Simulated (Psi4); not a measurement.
Intended: H7OSi2 (SMILES [SiH3][OH+][SiH3]), charge +1, singlet, geometry from GFN2-xTB, MP2/STO-3G (Psi4).

The Psi4 input:
```
memory 2 GB

molecule mol {
1 3
Si    1.572593   -0.327879    0.431284
O     0.045466   -0.197362   -0.520852
Si   -1.596455    0.446380   -0.137628
H     2.514909   -0.407110   -0.674558
H     1.511125    0.921910    1.167076
H     1.340614   -1.546170    1.190836
H     0.082109   -0.666977   -1.363317
H    -2.190547   -0.672979    0.575789
H    -2.060009    0.686337   -1.495821
H    -1.227856    1.604865    0.655626
}

set {
  basis sto-3g
  reference uhf
}

energy('mp2')
print_variables()
```

What the program printed (banner, timings and long lists left out):

```
    SCF Algorithm Type (re)set to DF.

   => Loading Basis Set <=

    Name: STO-3G
    Role: ORBITAL
    Keyword: BASIS

         ---------------------------------------------------------
                                   SCF
               by Justin Turney, Rob Parrish, Andy Simmonett
                          and Daniel G. A. Smith
                              UHF Reference
         ---------------------------------------------------------

  ==> Geometry <==

    Molecular point group: c1
    Full point group: C1

    Geometry (in Angstrom), charge = 1, multiplicity = 3:

       Center              X                  Y                   Z               Mass
    ------------   -----------------  -----------------  -----------------  -----------------
         SI           1.572216405297    -0.328863189523     0.432034910838    27.976926534650
         O            0.045089405297    -0.198346189523    -0.520101089162    15.994914619570
         SI          -1.596831594703     0.445395810477    -0.136877089162    27.976926534650
         H            2.514532405297    -0.408094189523    -0.673807089162     1.007825032230
         H            1.510748405297     0.920925810477     1.167826910838     1.007825032230
         H            1.340237405297    -1.547154189523     1.191586910838     1.007825032230
         H            0.081732405297    -0.667961189523    -1.362566089162     1.007825032230
         H           -2.190923594703    -0.673963189523     0.576539910838     1.007825032230
         H           -2.060385594703     0.685352810477    -1.495070089162     1.007825032230
         H           -1.228232594703     1.603880810477     0.656376910838     1.007825032230

  Running in c1 symmetry.

  Rotational constants: A =      0.81824  B =      0.09258  C =      0.08858 [cm^-1]
  Rotational constants: A =  24530.26304  B =   2775.62185  C =   2655.59467 [MHz]
  Nuclear repulsion =  163.679449423424700

  Charge       = 1
  Multiplicity = 3
  Electrons    = 42
  Nalpha       = 22
  Nbeta        = 20

  ==> Algorithm <==

  SCF Algorithm Type is DF.
  DIIS enabled.
  MOM disabled.
  Fractional occupation disabled.
  Guess Type is SAD.
  Energy threshold   = 1.00e-08
  Density threshold  = 1.00e-08
  Integral threshold = 1.00e-12

  ==> Primary Basis <==

  Basis Set: STO-3G
    Blend: STO-3G
    Number of shells: 20
    Number of basis functions: 30
    Number of Cartesian functions: 30
    Spherical Harmonics?: true
    Max angular momentum: 1

[...]
  @DF-UHF Final Energy:  -648.67942658683819
    Total Energy =                       -648.6794265868381899
[...]
 Magnitude           :                                                    0.8540492

 ------------------------------------------------------------------------------------

  //>>>>>>>>>>>>>>>>>>>>>>>>>>>>>>>>>>>//
  //               DFMP2               //
  //<<<<<<<<<<<<<<<<<<<<<<<<<<<<<<<<<<<//

   => Loading Basis Set <=

    Name: (STO-3G AUX)
    Role: RIFIT
    Keyword: DF_BASIS_MP2

	 --------------------------------------------------------
	                          DF-MP2
	      2nd-Order Density-Fitted Moller-Plesset Theory

	        Rob Parrish, Justin Turney, Andy Simmonett,
	           Ed Hohenstein, and C. David Sherrill
	 --------------------------------------------------------

	 --------------------------------------------------------
	                 NBF =    30, NAUX =   270
	 --------------------------------------------------------
	   CLASS    FOCC     OCC    AOCC    AVIR     VIR    FVIR
	   ALPHA       0      22      22       8       8       0
	    BETA       0      20      20      10      10       0
	 --------------------------------------------------------

	-----------------------------------------------------------
	 ==================> DF-MP2 Energies <====================
	-----------------------------------------------------------
	 Reference Energy          =    -648.6794265868381899 [Eh]
	 Singles Energy            =      -0.0000000000000000 [Eh]
	 Same-Spin Energy          =      -0.0113027355689201 [Eh]
	 Opposite-Spin Energy      =      -0.1078827585376600 [Eh]
	 Correlation Energy        =      -0.1191854941065801 [Eh]
	 Total Energy              =    -648.7986120809447357 [Eh]
	-----------------------------------------------------------
	 ================> DF-SCS-MP2 Energies <==================
	-----------------------------------------------------------
	 SCS Same-Spin Scale       =       0.3333333333333333 [-]
	 SCS Opposite-Spin Scale   =       1.2000000000000000 [-]
	 SCS Same-Spin Energy      =      -0.0037675785229734 [Eh]
	 SCS Opposite-Spin Energy  =      -0.1294593102451920 [Eh]
	 SCS Correlation Energy    =      -0.1332268887681654 [Eh]
	 SCS Total Energy          =    -648.8126534756063393 [Eh]
	-----------------------------------------------------------

  Variable Map:
  ----------------------------------------------------------------------------
[...]
  Array Variable Map:
  ----------------------------------------------------------------------------
[...]
[...]
```

Problem. Diagnose this run.

Solution. The multiplicity was typed as 3. The run ends without an error, but with the wrong result: -648.79861 Eh against -649.15209 Eh for the correct input (221.8 kcal/mol). Signs: MP2 correlation energy -0.1192 Eh in place of -0.1280 Eh. Mend: 1 1.
```diff
 molecule mol {
-1 3
+1 1
   basis sto-3g
-  reference uhf
+  reference rhf
 }
```
